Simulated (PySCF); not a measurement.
**Spin-rotation constants: 2-ethyl-1-pentene, C$_{7}$H$_{14}$**

Molfile (atoms numbered from 1):
```
C7H14
     RDKit          3D

 21 20  0  0  0  0  0  0  0  0999 V2000
   -0.8794    2.1785   -0.1901 C   0  0  0  0  0  0  0  0  0  0  0  0
   -0.6647    0.8735   -0.1337 C   0  0  0  0  0  0  0  0  0  0  0  0
   -1.6591   -0.1078   -0.6933 C   0  0  0  0  0  0  0  0  0  0  0  0
   -2.3278   -0.9472    0.3965 C   0  0  0  0  0  0  0  0  0  0  0  0
    0.5820    0.3108    0.4913 C   0  0  0  0  0  0  0  0  0  0  0  0
    1.5193   -0.3300   -0.5381 C   0  0  0  0  0  0  0  0  0  0  0  0
    2.8176   -0.7946    0.1096 C   0  0  0  0  0  0  0  0  0  0  0  0
   -1.7652    2.5930   -0.6418 H   0  0  0  0  0  0  0  0  0  0  0  0
   -0.1789    2.8901    0.2140 H   0  0  0  0  0  0  0  0  0  0  0  0
   -2.4296    0.4397   -1.2400 H   0  0  0  0  0  0  0  0  0  0  0  0
   -1.1592   -0.7745   -1.4001 H   0  0  0  0  0  0  0  0  0  0  0  0
   -1.6069   -1.5906    0.8949 H   0  0  0  0  0  0  0  0  0  0  0  0
   -2.7884   -0.3008    1.1405 H   0  0  0  0  0  0  0  0  0  0  0  0
   -3.0994   -1.5785   -0.0387 H   0  0  0  0  0  0  0  0  0  0  0  0
    1.1197    1.1130    1.0007 H   0  0  0  0  0  0  0  0  0  0  0  0
    0.3154   -0.4388    1.2399 H   0  0  0  0  0  0  0  0  0  0  0  0
    1.7393    0.3990   -1.3215 H   0  0  0  0  0  0  0  0  0  0  0  0
    1.0271   -1.1846   -1.0062 H   0  0  0  0  0  0  0  0  0  0  0  0
    3.3433    0.0457    0.5581 H   0  0  0  0  0  0  0  0  0  0  0  0
    2.6148   -1.5255    0.8899 H   0  0  0  0  0  0  0  0  0  0  0  0
    3.4712   -1.2534   -0.6287 H   0  0  0  0  0  0  0  0  0  0  0  0
  1  2  2  0
  2  3  1  0
  3  4  1  0
  2  5  1  0
  5  6  1  0
  6  7  1  0
  1  8  1  0
  1  9  1  0
  3 10  1  0
  3 11  1  0
  4 12  1  0
  4 13  1  0
  4 14  1  0
  5 15  1  0
  5 16  1  0
  6 17  1  0
  6 18  1  0
  7 19  1  0
  7 20  1  0
  7 21  1  0
M  END
```

Level of theory: GIAO CAM-B3LYP/pcSseg-1 magnetisability, rotational g tensor and spin-rotation constants, non-relativistic, gas phase (PySCF). Geometry: GFN2-xTB.

Q: Give the nuclear spin-rotation constants along the inertial axes (H = +C I·J) beside the isotropic shieldings.

A: Rotational constants 3.7676, 1.4921, 1.2042 GHz. A star marks the isotopologue with that one atom substituted, in its own axes.
| atom | isotope | Caa (kHz) | Cbb (kHz) | Ccc (kHz) | mean (kHz) | σ (ppm) |
| --- | --- | --- | --- | --- | --- | --- |
| H8 | 1H | 0.172 | -0.134 | -0.105 | -0.022 | 26.8 |
| H9 | 1H | -0.187 | -0.002 | -0.097 | -0.095 | 26.9 |
| H10 | 1H | -0.038 | -0.133 | -0.099 | -0.090 | 29.7 |
| H11 | 1H | -0.257 | -0.109 | -0.044 | -0.137 | 29.5 |
| H12 | 1H | -0.124 | -0.108 | -0.109 | -0.114 | 30.4 |
| H13 | 1H | -0.297 | -0.129 | -0.048 | -0.158 | 31.0 |
| H14 | 1H | -0.229 | -0.078 | -0.103 | -0.137 | 30.6 |
| H15 | 1H | -0.313 | -0.044 | -0.087 | -0.148 | 29.9 |
| H16 | 1H | -0.398 | -0.035 | -0.060 | -0.164 | 29.5 |
| H17 | 1H | -0.412 | -0.054 | -0.062 | -0.176 | 30.7 |
| H18 | 1H | -0.361 | -0.024 | -0.091 | -0.159 | 30.1 |
| H19 | 1H | -0.347 | -0.040 | -0.099 | -0.162 | 30.8 |
| H20 | 1H | -0.414 | -0.058 | -0.064 | -0.179 | 30.8 |
| H21 | 1H | -0.202 | -0.152 | -0.048 | -0.134 | 30.5 |
| C1 | 13C* | 1.407 | 0.414 | 0.278 | 0.699 | 67.7 |
| C2 | 13C* | 1.786 | 0.595 | 0.292 | 0.891 | 18.7 |
| C3 | 13C* | 0.627 | 0.245 | 0.204 | 0.359 | 152.4 |
| C4 | 13C* | 0.571 | 0.205 | 0.160 | 0.312 | 169.0 |
| C5 | 13C* | 0.608 | 0.296 | 0.223 | 0.376 | 143.3 |
| C6 | 13C* | 0.619 | 0.243 | 0.183 | 0.348 | 157.3 |
| C7 | 13C* | 0.495 | 0.223 | 0.176 | 0.298 | 167.7 |

For the geometry as given, no vibrational averaging.

Q: How do the rotational constants and the g tensor change when H8, H9, H10, H11, H12, H13, H14, H15, H16, H17, H18, H19, H20, H21 are replaced by deuterium?

A: Constants 2.8870, 1.2077, 0.9817 GHz; g -0.0081, -0.0045, -0.0005, against -0.0105, -0.0055, -0.0006 before.

The PySCF run behind this (21 atoms in its input) took 37 s of wall time on one thread of Arm Neoverse V2, with a peak memory of 1 GiB. The host was shared with other jobs.
